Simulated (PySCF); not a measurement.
Input for PySCF:
```python
from pyscf import gto, scf, solvent

mol = gto.Mole()
mol.atom = '''
    Si    0.136463   -0.199208    0.284913
    C     1.340403    0.704381   -0.859337
    O    -0.775382   -1.312734   -0.451758
    F    -0.867366    0.930348    0.864239
    H     0.699677   -0.902198    1.415225
    H     2.002188    0.010126   -1.368394
    H     1.961624    1.400694   -0.304533
    H     0.815116    1.277309   -1.621003
    H    -1.422145   -1.094562   -1.118145
'''
mol.basis = '6-31g'
mol.charge = 0
mol.spin = 0
mol.verbose = 4
mol.build()

mf = scf.RHF(mol)
mf = mf.ddCOSMO()
mf.with_solvent.eps = 8.93
mf.kernel()
```

**Question.** What does this run give for the Mulliken (on the basis functions themselves) charges in atom order, dipole moment, number of basis functions, HOMO energy, HOMO-LUMO gap?

**Answer.** 
```yaml
Mulliken (on the basis functions themselves) charges in atom order: Si1 1.66, C2 -0.93, O3 -1.00, F4 -0.62, H5 -0.22, H6 0.21, H7 0.21, H8 0.21, H9 0.47
dipole_moment: 2.91 D
number_of_basis_functions: 50
HOMO energy: -12.27 eV
HOMO-LUMO gap: 17.16 eV
```
